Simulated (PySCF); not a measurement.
Species: C5H8F2Se.
Numbering: `[CH3:1][C:2](=[Se:3])[C@H:4]([CH3:5])[CH:6]([F:7])[F:8]` (hydrogens: H9, H10, H11 on C1; H12 on C4; H13, H14, H15 on C5; H16 on C6)

The closed-shell SCF was solved with PySCF and density fitting under several settings on one GFN2-xTB geometry (grid level 2 and gas phase unless stated).

```
                       settings  basis functions  SCF cycles      E (Eh)  HOMO (eV)  LUMO (eV)  dipole (D)
                  PBE0/pcSseg-1              200          12  -2795.5681      -6.31      -2.52        1.78
                 PBE0/def2-SVPD              251          12  -2795.3029      -6.36      -2.60        1.94
     wB97X/STO-3G, grid level 3               61          14  -2764.6558      -5.87       2.68        1.80
  LDA/3-21G, start guess huckel              101          19  -2776.5918      -4.76      -3.01        1.77
PBE/pcseg-1, IEF-PCM chloroform              165          13  -2795.4216      -5.12      -3.22        2.22
```

Estimate the rows for these settings: (1) HCTH407/pcSseg-1; (2) KT3/pcseg-1, IEF-PCM acetonitrile, fitting basis def2-qzvpp-jkfit, start guess huckel.

```json
{"settings": "HCTH407/pcSseg-1", "basis functions": "200", "SCF cycles": "14", "E (Eh)": "-2797.5335", "HOMO (eV)": "-5.19", "LUMO (eV)": "-3.38", "dipole (D)": "1.64"}
{"settings": "KT3/pcseg-1, IEF-PCM acetonitrile, fitting basis def2-qzvpp-jkfit, start guess huckel", "basis functions": "165", "SCF cycles": "17", "E (Eh)": "-2810.5032", "HOMO (eV)": "-5.23", "LUMO (eV)": "-3.21", "dipole (D)": "2.34"}
```

Over all rows, what range does the HOMO–LUMO gap span?

From 1.75 eV (LDA/3-21G, start guess huckel) to 8.55 eV (wB97X/STO-3G, grid level 3). The functional of the narrowest has no exact exchange, that of the widest range-separated exact exchange.

And the dipole moment?

From 1.64 D (HCTH407/pcSseg-1) to 2.34 D (KT3/pcseg-1, IEF-PCM acetonitrile, fitting basis def2-qzvpp-jkfit, start guess huckel); the largest is 1.43 times the smallest, and the median is 1.80 D.

Compare two rows with the functional PBE0: PBE0/pcSseg-1 and PBE0/def2-SVPD. Which energy is lower, and by how much?

PBE0/pcSseg-1 (200 functions) lies 0.2652 Eh or 166 kcal/mol below PBE0/def2-SVPD (251 functions). The smaller set gives the lower energy; the two sets aren't nested, so the variational bound doesn't order them by size.

Cycle counts include a coarse-grid stage where the run had one. KT3 was designed for NMR shieldings or shifts; total energies of different functionals aren't comparable. At wB97X/STO-3G the closed-shell solution lies near or past a triplet instability. One conformer (not necessarily the lowest) at the GFN2-xTB geometry, without vibrations or thermal averaging.

Conformer computed: `[CH3:1][C:2](=[Se:3])[C@H:4]([CH3:5])[CH:6]([F:7])[F:8]`: C1–C2–C4–C5 30°, C2–C4–C6–F7 67°.

Wall time of the runs with 16 atoms in the input: LDA/3-21G NMR shielding, 42 s; KT3/pcseg-1 NMR shielding, 43 s; TDDFT PBE/pcseg-1, 54 s; wB97X/STO-3G indirect spin-spin coupling, 57 s; PBE0/pcSseg-1 NMR shielding, 62 s; HCTH407/pcSseg-1 NMR shielding, 77 s; TDDFT PBE0/def2-SVPD, 93 s. They ran on one thread of Arm Neoverse N1 (where recorded). The times give a sense of scale, and aren't a controlled comparison. Some hosts were shared, so the times are rough.
